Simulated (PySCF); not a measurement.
Mapped SMILES: `[CH3:1][C:2]([F:3])([F:4])[C:5]1=[CH:6][CH2:7]1`. Hydrogens are named by the atom that carries them.

Geometry: PBE0-D3(BJ)/def2-SVP; GIAO shifts from PySCF 2.14, gas phase, non-relativistic, averaged over equivalent atoms.

At PBE0/6-31G (75 basis functions, 6.7 s wall time on 1 thread of an Arm Neoverse V2, shared host):
| atoms | δ (ppm) |
| --- | --- |
| C2 | 118.8 |
| C5 | 116.6 |
| C6 | 106.9 |
| C1 | 24.8 |
| C7 | 9.7 |
| F3/F4 | -127.3 |
| H(C6) | 7.07 |
| H(C7) | 1.76 |
| H(C1) | 1.73 |

Scale: 13C (σ = 199.54 ppm) and 1H (σ = 32.61 ppm) vs TMS; 19F (σ = 177.36 ppm) against CFCl3 (reference shieldings calculated alike).

**Question.** Predict the values at PBE/pcSseg-1 on the same geometry.

**Answer.** 
```tsv
atoms	δ at PBE/pcSseg-1	change
C2	126.7	+7.9
C5	123.8	+7.2
C6	112.0	+5.1
C1	24.9	+0.1
C7	13.1	+3.4
F3/F4	-129.5	-2.2
H(C6)	6.94	-0.13
H(C7)	1.41	-0.35
H(C1)	1.67	-0.06
```

δ = σ(ref) − σ, references computed at the same level: 13C (σ = 180.03 ppm), 1H (σ = 31.20 ppm) vs TMS; 19F (σ = 144.73 ppm) against CFCl3.

The largest change is at C2 (allylic fully substituted sp3 carbon bonded to 2 F). Cost: 149 basis functions, 18 s wall time on 1 thread of an Arm Neoverse V2, shared host. The order of the carbon signals is the same at both levels.

Unscaled 19F shifts against computed CFCl3 carry errors that often reach 10 to 50 ppm.
